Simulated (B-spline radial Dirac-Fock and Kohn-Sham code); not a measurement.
**Atomic rutherfordium: differential elastic cross section for electrons at 50 eV**

The computed values come from a B-spline atomic structure program: relativistic (Dirac) partial waves in the static field of the Dirac-Fock atom with Furness-McCarthy exchange, without polarisation or absorption potentials. Below a few hundred eV the neglected polarisation potential matters, most of all at small angles.

```
θ (°)  dσ/dΩ (a₀²/sr)  Sherman function
    0             113             0.000
    1             113             0.001
    2             112             0.001
    3             110             0.002
    5             105             0.004
    7            96.9             0.006
   10            82.6             0.009
   15            57.2             0.019
   20            36.1             0.036
   25            21.9             0.064
   30            13.7             0.105
   40            6.57             0.183
   50            3.35             0.233
   60            1.18             0.272
   70           0.258            -0.296
   80           0.401            -0.887
   90           0.808            -0.609
  100           0.899            -0.537
  110           0.675            -0.541
  120           0.361            -0.561
  130          0.0972            -0.678
  140          0.0224             0.158
  150           0.368             0.028
  160            1.21            -0.006
  170            2.17            -0.006
  180            2.59             0.000
```

The total elastic cross section is 52.0 a₀², the first transport cross section 11.0 a₀² and the second, weighted with (3/2) sin²θ, 17.8 a₀². The mean deflection is ⟨1 − cos θ⟩ = 0.212, and 7.1 % of the collisions scatter beyond 90°.

On this grid of angles the cross section has minima near 70°, 140°, from interference among the few low partial waves with large phase shifts.
